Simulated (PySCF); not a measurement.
## Shieldings and the share of exact exchange

Molecule: `CN[SiH2]SC`, C2H9NSSi.

Structure with atom numbers: `[CH3:1][NH:2][SiH2:3][S:4][CH3:5]`. Hydrogens are named by the atom that carries them.

GIAO shieldings (ppm, equivalent atoms averaged) in PySCF on the PBE0-D3(BJ)/def2-SVP geometry, basis pcSseg-1, gas phase, non-relativistic:

```tsv
functional	exact exchange (%)	σ(C1)	σ(N2)	σ(Si3)	σ(S4)
BLYP	0	140.8	229.1	342.0	613.4
BP86	0	145.5	235.3	349.5	634.4
PBE	0	146.0	235.0	350.4	636.0
PBE0	25	151.8	244.4	366.0	668.8
mPW1PW91	25	150.8	243.4	364.8	666.0
BHandHLYP	50	152.4	246.9	374.1	676.3
HF	100	161.6	259.2	411.1	730.5
```

Problem. Fit each shielding as a line in the percentage of exact exchange.

Solution. σ(C1) = 144.9 + 0.17 x (rms 2.0 ppm); σ(N2) = 234.5 + 0.26 x (rms 2.7 ppm); σ(Si3) = 347.6 + 0.62 x (rms 3.3 ppm); σ(S4) = 632.0 + 1.01 x (rms 9.4 ppm). The functionals also differ in their semilocal parts, which the line can't hold; Hartree–Fock has no correlation at all.

Problem. What does the line predict for B3LYP (20 %), and what does the run give?

Solution. σ(C1): 148.3 predicted, 146.0 computed; σ(N2): 239.7 predicted, 237.4 computed; σ(Si3): 360.0 predicted, 354.4 computed; σ(S4): 652.2 predicted, 641.3 computed ppm.

Timing: 8 timed runs behind this (inputs of 14 atoms) took 6 to 18 s of wall time each (median 11 s), on one thread of Arm Neoverse V1. Among them: HF/pcSseg-1 NMR shielding, 6 s; mPW1PW91/pcSseg-1 NMR shielding, 11 s; BP86/pcSseg-1 NMR shielding, 17 s; PBE/pcSseg-1 NMR shielding, 18 s. Each time covers all that its run computed. The hosts were shared with other jobs, which can slow a run.
